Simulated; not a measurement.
Two structures of C$_{2}$H$_{7}$BClF, closed shell, reached by relaxing down either side of one saddle point (PBE0-D4/def2-TZVP). Energies are electronic, without zero-point energy. Program: an electronic-structure code. Basis: def2-TZVPP and def2-QZVPP. Cores are frozen in the correlated methods. Extrapolation: Hartree–Fock as exp(−7.88 √X), correlation as X^−2.97. First:

```
atom    x (Å)    y (Å)    z (Å)
  B1  -0.1048   0.3255   0.1320
  F2   0.3566  -0.0737   1.3364
  C3   0.1352  -0.6340  -1.0720
  C4  -0.8253   1.7054   0.0762
  H5   1.1918  -1.8272   1.7236
 Cl6   1.6755  -3.0176   1.7791
  H7   0.1294  -1.6886  -0.7875
  H8  -0.5650  -0.4716  -1.8930
  H9   1.1382  -0.4274  -1.4696
 H10  -1.9057   1.5230   0.1533
 H11  -0.5517   2.3688   0.8984
 H12  -0.6740   2.2172  -0.8768
```

Second:

| atom | x (Å) | y (Å) | z (Å) |
| --- | --- | --- | --- |
| B1 | 0.1416 | -0.2519 | -0.3212 |
| F2 | 0.1346 | -0.3178 | 3.4832 |
| C3 | 0.1249 | -0.5225 | -1.8506 |
| C4 | -0.3984 | 1.0288 | 0.3681 |
| H5 | 0.4083 | -0.7430 | 2.7005 |
| Cl6 | 0.8478 | -1.5289 | 0.7153 |
| H7 | 0.8945 | -1.2138 | -2.1952 |
| H8 | -0.8453 | -0.9857 | -2.0812 |
| H9 | 0.1653 | 0.4012 | -2.4328 |
| H10 | 0.4595 | 1.7032 | 0.5058 |
| H11 | -1.1179 | 1.5643 | -0.2550 |
| H12 | -0.8150 | 0.8659 | 1.3633 |

(1) Which bonds change from the first to the second?

(2) Give the saddle point's structure and its height above each. (Judge from chemistry; the value comes from the calculation.)

The T1 diagnostic stays at or below 0.011.

Answers

(1) C₂H₆BF ([CH3][B]([CH3])[F]) + HCl → C₂H₆BCl ([CH3][B]([CH3])[Cl]) + HF; bonds formed: B1–Cl6, F2–H5; bonds broken: B1–F2, H5–Cl6.

(2) The calculation gives: 1.181 eV above the first and 0.746 eV above the second (CCSD(T) at an estimated basis limit (MP2 extrapolated from triple and quadruple zeta, plus CCSD(T) − MP2 in triple zeta)).
B1  (0.101, -0.080, 0.152)
F2  (1.374, -0.017, 1.083)
C3  (0.504, -0.541, -1.284)
C4  (-0.877, 1.088, 0.493)
H5  (0.874, -0.941, 1.543)
Cl6  (-0.417, -1.771, 1.300)
H7  (1.194, -1.386, -1.289)
H8  (-0.379, -0.819, -1.864)
H9  (0.986, 0.291, -1.810)
H10  (-1.024, 1.230, 1.565)
H11  (-0.483, 2.024, 0.079)
H12  (-1.854, 0.922, 0.034)
(Å)

Labels in which every atom is bracketed show which atoms are joined, not bond orders.

For scale, one of the runs: CCSD(T)/def2-TZVPP, 264 basis functions, launched by `dft run in.yaml --threads 8 --pin off --events-out ev --progress --plain --max-ram 19148MiB`. The run took 22 s on 8 CPU threads of an Intel Xeon 6975P-C (shared host), with 7.3 GiB of host memory at its peak.
